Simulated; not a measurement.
Species: Ge III. Configuration: [Ar] 3d10 4s2.

Method: Dirac Kohn-Sham, exchange-only LDA, spin-unpolarised, spherical densities, point nucleus; computed with a radial shooting solver on a logarithmic mesh with Libxc functionals.

Energy parts (eV):
total: -56936.258
kinetic: 58177.530
electron-nucleus: -137034.832
Hartree: 23914.854
exchange: -1993.810

Orbitals (lengths in bohr, moments of r in powers of bohr):
orbital  occ.  eigenvalue (eV)      <r>       <r^4>
1s1/2       2        -10955.49  0.04706  0.00002286
2s1/2       2        -1386.880   0.2102    0.004721
2p1/2       2        -1236.923   0.1814    0.003306
2p3/2       4        -1205.121   0.1850    0.003530
3s1/2       2        -185.8637   0.6255      0.3302
3p1/2       2        -136.4301   0.6406      0.4080
3p3/2       4        -132.1424   0.6515      0.4363
3d3/2       4         -48.0711   0.7309       1.131
3d5/2       6         -47.4833   0.7361       1.165
4s1/2       2         -28.3001    1.948       29.26

The highest occupied level is 4s1/2 at -28.300 eV. For comparison, the ionisation energy in NIST's Atomic Spectra Database is 34.058 eV (measured). In exact Kohn-Sham theory the highest level is minus the ionisation energy, but local and semilocal functionals leave it too shallow, through self-interaction and a potential that decays too fast; potentials with the right tail come closer. The density falls to 0.001 e/bohr^3 at r = 3.42 bohr.

The calculation behind this took 0.09 s of wall time on one thread (processor not recorded).
